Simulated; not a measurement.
A set of 12 reactions (hydrolysis), with CCSD(T)/CBS values in kJ/mol:

```
                                                                  reaction      ΔE
                                 `ClB(Cl)B1CN1` + H₂O → `OB1CN1` + `ClBCl`   -94.0
                              `O[SiH](Cl)CCl` + H₂O → `O[SiH](O)CCl` + HCl     0.4
      `[BH2][GeH2][SiH2][SiH3]` + H₂O → `[BH2][GeH2][OH]` + `[SiH3][SiH3]`    16.0
`[NH2][Al]([SiH3])[CH2][SiH3]` + H₂O → `[NH2][Al]([OH])[CH2][SiH3]` + SiH₄  -126.9
                                   `OC(O)C[SiH3]` + H₂O → `OCC(O)O` + SiH₄    71.9
                                         `C=C(F)F` + H₂O → `C=C(O)F` + H–F   -16.9
                `C[CH2][Ga]([OH])[F]` + H₂O → `C[CH2][Ga]([OH])[OH]` + H–F    26.4
                                   `CC1(F)C=C1` + H₂O → `OC1(F)C=C1` + CH₄    24.9
                `[SiH3][CH2][AlH][Cl]` + H₂O → `[OH][AlH][Cl]` + `C[SiH3]`  -125.0
                        `B[CH]([SiH3])[GeH3]` + H₂O → `BC(O)[SiH3]` + GeH₄   127.2
                  `[F][AlH][NH][SiH3]` + H₂O → `[OH][AlH][NH][SiH3]` + H–F    53.6
                                   `CCCCC(C)CC` + H₂O → `CCC(C)CO` + `CCC`    46.4
```

Program: an electronic-structure code. Geometries: PBE0-D4/def2-TZVP. ΔE: electronic, gas phase. CBS: MP2 limit from def2 TZ/QZ plus the TZ coupled-cluster correction, frozen cores. This one scheme is used for every species. Functionals use def2-TZVPP. B3LYP here is the variant with VWN-RPA as its local correlation; programs differ in this. For Ga, Ge outer-core shells are correlated without core-valence functions, which leaves a few kJ/mol of doubt a bond. Scalar relativity is left out up to krypton. One conformer a species, not always the lowest.

Question: Give the mean, mean absolute and largest difference (level minus CCSD(T)/CBS, kJ/mol) for: PBE-D4, r2SCAN-D4, ωB97M-V, B2PLYP, r2SCAN, PBE0, B3LYP, HF/def2-TZVPP, SCS-MP2/def2-TZVPP, CCSD(T)/def2-TZVPP, HF/def2-QZVPP, MP2/def2-QZVPP, MP2/CBS(def2), CCSD/CBS(def2). (Best estimate.)

Answer: Computed: 
| level | mean | mean absolute | largest |
| --- | --- | --- | --- |
| PBE-D4 | -1.0 | 9.3 | -28.8 |
| r2SCAN-D4 | -5.1 | 6.9 | -22.9 |
| ωB97M-V | -5.5 | 7.1 | -17.5 |
| B2PLYP | -8.4 | 10.0 | -18.4 |
| r2SCAN | -6.1 | 8.1 | -24.5 |
| PBE0 | -3.6 | 7.4 | -23.9 |
| B3LYP | -11.2 | 14.0 | -32.8 |
| HF/def2-TZVPP | -15.8 | 19.7 | -38.9 |
| SCS-MP2/def2-TZVPP | -5.5 | 5.9 | -16.7 |
| CCSD(T)/def2-TZVPP | -3.4 | 3.9 | -7.1 |
| HF/def2-QZVPP | -15.5 | 20.1 | -39.8 |
| MP2/def2-QZVPP | 0.5 | 4.3 | 11.1 |
| MP2/CBS(def2) | 1.9 | 4.9 | 13.5 |
| CCSD/CBS(def2) | -1.4 | 1.9 | -4.0 |

The largest T1 diagnostic in the set is 0.014, for `ClB(Cl)B1CN1` (customary mark 0.02).

CCSD(T)/CBS is a level of theory with its own doubt, and the functionals carry their triple-zeta basis error, so these figures describe this set and don't rank the functionals.

Wall times of runs on species here (2 to 26 atoms): PBE-D4/def2-TZVPP single point (34 runs), 0.2 to 7 s each on 2 to 6 threads, plus one NVIDIA H100 GPU for 3 of the runs; r2SCAN-D4/def2-TZVPP single point (34 runs), 0.45 to 11 s each on 2 to 6 threads, plus one NVIDIA H100 GPU for 3 of the runs; B97M-V/def2-TZVPP single point (28 runs), 0.45 to 16 s each on 2 to 6 threads, plus one NVIDIA H100 GPU for 2 of the runs; wB97M-V/def2-TZVPP single point (34 runs), 0.55 to 27 s each on 2 to 6 threads, plus one NVIDIA H100 GPU for 3 of the runs; PBE0-D4/def2-TZVP relaxation (34 runs), 0.65 s to 3 min each on 2 to 6 threads, plus one NVIDIA H100 GPU for 3 of the runs; PBE0-D4/def2-TZVP vibrational analysis (26 runs), 0.8 s to 5.2 min each on 2 to 4 threads. They ran on various AMD EPYC, Arm Neoverse and Intel Xeon processors (where recorded). Some hosts and some GPUs were shared with other jobs. The program was a development build.
